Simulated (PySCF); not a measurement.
Several structures and their simulated spectra, in scrambled order.

A. `InChI=1S/C5H6FNO/c1-4-2-5(3-6)7-8-4/h2H,3H2,1H3`
B. SMILES N=C1CC(C(=O)O)C1
C. SMILES CNc1ccc(O)o1
D. `C#CC(=O)O`

Spectrum 1. ¹³C{¹H} NMR (computed): δ 157.2 (C), 84.6 (CH), 77.9 (C).

Spectrum 2. ¹³C{¹H} NMR (computed): δ 157.7 (C), 153.7 (C), 86.2 (CH), 85.5 (CH), 32.6 (CH3).

Spectrum 3. ¹³C{¹H} NMR (computed): δ 181.3 (C), 178.6 (C), 46.0 (CH2), 43.2 (CH2), 28.2 (CH).

Spectrum 4. ¹³C{¹H} NMR (computed): δ 177.3 (C), 167.7 (C, d, J = 24.2 Hz), 107.9 (CH, d, J = 4.4 Hz), 81.9 (CH2, d, J = 220.2 Hz), 14.7 (CH3).

- GFN2-xTB structure
- shielding tensors at PBE0/pcSseg-1 (GIAO)
- B3LYP/pcJ-1 coupling constants (spin–dipole term left out of most H,H and C,H couplings)
- run in PySCF 2.14
- a single conformation, gas phase, averaged over atoms made equivalent by symmetry, fast rotation or ring inversion, non-relativistic Hamiltonian

δ = σ(ref) − σ, references computed at the same level: TMS for ¹³C (σ = 186.93 ppm). One-bond C–F couplings are unscaled and too large by tens of Hz. Acid and N–H amide carbonyl carbons lie up to 10 ppm further downfield in solution (hydrogen bonding). Shifts are as computed. Against solution values, carbons near 30 ppm lie about +3 ppm off and those near 130 ppm about +5 ppm. Of 1211 compounds with measured shifts, 218 miss one by over three times the rms of a fit or turn the order of signals round; such compounds aren't used in these exercises.

Which spectrum belongs to which compound?

## Answers

1–D, 2–C, 3–B, 4–A.

- Spectrum 1 (D): 3 ¹³C signals; δC 157.2 is a carboxylic acid carbon; δC 84.6 is a terminal alkyne carbon.
- Spectrum 2 (C): 5 ¹³C signals; δC 157.7 is an aromatic carbon bearing oxygen; δC 153.7 is an aromatic carbon bearing nitrogen.
- Spectrum 3 (B): 5 ¹³C signals; δC 181.3 is a carboxylic acid carbon; δC 46.0 is an sp3 CH2 in a ring.
- Spectrum 4 (A): 5 ¹³C signals; δC 81.9 is an sp3 CH2 bonded to F, on an aromatic ring; δC 14.7 is a methyl carbon on an aromatic ring.

Wall-clock times with 7 to 15 atoms in the input: PBE0/pcSseg-1 NMR shielding (4 runs), 5.9 to 90 s each; B3LYP/pcJ-1 indirect spin-spin coupling (3 runs), 14 s to 4.1 min each. They ran on one thread of Intel Xeon at 2.5 GHz (where recorded). The times give a sense of scale, and aren't a controlled comparison. Some hosts were shared with other jobs, which can slow a run.
